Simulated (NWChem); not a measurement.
System: AlNH5Cl; SMILES of its parts N.[AlH2][Cl]

```xyz
8

Al    -0.8194    -0.4295     0.0000
H     -1.4911    -0.8317     1.3903
H     -1.4911    -0.8317    -1.3903
Cl     0.2583     1.4377     0.0000
N      0.8315    -1.6565     0.0000
H      1.4117    -1.4738    -0.8213
H      0.5990    -2.6514     0.0000
H      1.4117    -1.4738     0.8213
```
Atoms are numbered in this order, from 1.

All runs: NWChem. Pople sets run with spherical d functions. Medium grid unless said otherwise, to which SCAN and Minnesota functionals are sensitive. Structure relaxed at the PBE0/def2-SVP level. Hybrids' shares of exact exchange are those that their runs print; pure functionals count as 0. The functionals differ in more than this share.

```csv
row,share of exact exchange,orbital gap (eV)
PBE/6-31G*,0.00,5.42
MN15-L/6-31G*,0.00,6.42
B3LYP/6-31G*,0.20,7.04
BHandHLYP/6-31G*,0.50,9.51
M05-2X/6-31G*,0.56,withheld
```

Q: Fit a straight line of the last column on the one before it, predict the withheld value, and compare with the run.

A: 
1. Means of the 4 shown rows: x = 0.175, y = 7.098. Slope Σ(x − x̄)(y − ȳ)/Σ(x − x̄)² = 1.195/0.1675 = 7.133; intercept 5.849.
2. The shown rows scatter about the line by 0.379 (root mean square); the largest residual is +0.57, at MN15-L/6-31G*.
3. At x = 0.56 (M05-2X/6-31G*; beyond the shown range) the line gives 9.84.
4. The run gives 9.71, -0.13 from the line, 0.3 times the scatter.
